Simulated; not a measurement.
Two isomers of C2H8SiSn: A = `[SiH3][SnH]1[CH2][CH2]1`, B = `C=C[SiH2][SnH3]`.

Isolated molecules relaxed with PBE0-D4/def2-TZVP; ΔE leaves out vibrations. CCSD(T)/CBS is the MP2 limit (def2-TZVPP, def2-QZVPP) plus CCSD(T) − MP2 in def2-TZVPP, frozen cores. Functionals use def2-TZVPP. B3LYP here is the variant with VWN-RPA as its local correlation; programs differ in this. Elements past krypton have def2 core potentials. For Sn outer-core shells are correlated without core-valence functions, which leaves a few kJ/mol of doubt a bond. One conformer a species, not always the lowest.

A:

Z-matrix (Å, degrees):
```
Si
Sn 1 2.632
H 1 1.491 2 117.8
H 1 1.492 2 107.8 3 121.1
H 1 1.494 2 109.9 3 -122.7
C 2 2.469 1 99.8 3 65.5
C 2 2.653 1 72.7 3 51.0
H 2 1.763 1 95.3 3 -28.0
H 6 1.084 2 97.1 1 -148.3
H 6 1.083 2 103.1 1 92.2
H 7 1.082 2 100.7 1 -89.0
H 7 1.084 2 108.0 1 34.3
```

B:

```xyz
12

C    -1.3022    1.5940    1.2557
C    -1.0324    1.0282    0.0821
Si    0.6829    0.5487   -0.4535
Sn    0.8910   -2.0043   -0.6140
H    -0.5184    1.8337    1.9690
H    -2.3157    1.8450    1.5558
H    -1.8630    0.8113   -0.5883
H     1.6631    1.0683    0.5388
H     0.9977    1.1257   -1.7899
H    -0.3184   -2.6455   -1.6389
H     0.7062   -2.7272    0.9234
H     2.4092   -2.4778   -1.2403
```

**Question.** Which is lower in electronic energy at CCSD(T)/CBS, and by how much? (An estimate is asked.)

**Answer.** The program gave: B, by 3.2 kJ/mol.

**Question.** Give E(B) − E(A) in kJ/mol with MP2/def2-TZVPP, HF/def2-TZVPP, PBE0-D4, B3LYP-D4, CCSD/def2-TZVPP, ωB97M-V, PBE-D4. (Estimate.)

**Answer.** The calculation gave: MP2/def2-TZVPP 0.5, HF/def2-TZVPP -43.0, PBE0-D4 -0.2, B3LYP-D4 4.0, CCSD/def2-TZVPP -19.5, ωB97M-V -10.7, PBE-D4 14.0. The order is the other way round with MP2/def2-TZVPP, B3LYP-D4, PBE-D4.

Largest T1 diagnostic: 0.016.

In def2-TZVPP, CCSD(T) changes the Hartree–Fock value by +29.9 kJ/mol (the triples alone add +6.4 kJ/mol) and MP2 changes it by +43.6 kJ/mol. From PBE to PBE0 (25 % exact exchange), in def2-TZVPP and without D4, E(B) − E(A) moves by −13.6 kJ/mol.

Wall-clock times of runs on species here (12 atoms): PBE-D4/def2-TZVPP single point (2 runs), 1.9 to 3 s each; B3LYP-D4/def2-TZVPP single point (2 runs), 3.6 to 4.8 s each; B97M-V/def2-TZVPP single point, 8 s; MP2/def2-QZVPP single point (2 runs), 17 to 26 s each; PBE0-D4/def2-TZVP relaxation (2 runs), 23 to 33 s each; PBE0-D4/def2-TZVP vibrational analysis, 2.7 min. They ran on 4 threads of AMD EPYC 7R13 or Intel Xeon 6975P-C. The hosts were shared with other jobs. The program was a development build.
